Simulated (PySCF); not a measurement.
Someone meant to run B3LYP/def2-SV(P) (PySCF) on C$_{2}$H$_{5}$S, charge -1, singlet, geometry from GFN2-xTB (in this run its highest filled SCF level lies above zero, so its values depend strongly on the basis, on diffuse functions most of all).

Here is a job for PySCF.
```python
from pyscf import gto, scf, dft

mol = gto.M(
    atom='''
C 
S  1 1.698489
C  2 1.954602 1 117.963346
H  1 1.097452 2 113.791660 3 -64.346829
H  8 1.097452 4 111.141728 2 -130.029744
H  3 1.085294 2 106.799778 1 -180.000000
H  3 1.087410 6 110.600751 2 -118.683268
H  3 1.087410 6 110.600752 7 -122.633464
''',
    basis='def2-sv(p)',
    charge=-1,
    verbose=4,
)

mf = dft.RKS(mol)
mf.xc = 'b3lyp'
mf.kernel()
```

What the program printed (banner, timings and long lists left out):

```
Traceback (most recent call last):
  File "input.py", line 3, in <module>
  File "site-packages/pyscf/gto/mole.py", line 119, in M
  File "site-packages/pyscf/gto/mole.py", line 2558, in build
  File "site-packages/pyscf/gto/mole.py", line 392, in format_atom
  File "site-packages/pyscf/gto/mole.py", line 4069, in from_zmatrix
IndexError: list index out of range
```

### Question
Diagnose this run.

### Answer
Row 5 of the Z-matrix refers to an atom that comes later. The program stops before any SCF cycle: `IndexError: list index out of range`. Mend: refer to earlier atoms only.
```diff
 H  1 1.097452 2 113.791660 3 -64.346829
-H  8 1.097452 4 111.141728 2 -130.029744
+H  1 1.097452 4 111.141728 2 -130.029744
 H  3 1.085294 2 106.799778 1 -180.000000
```
The mended run converges to -477.16991 Eh.
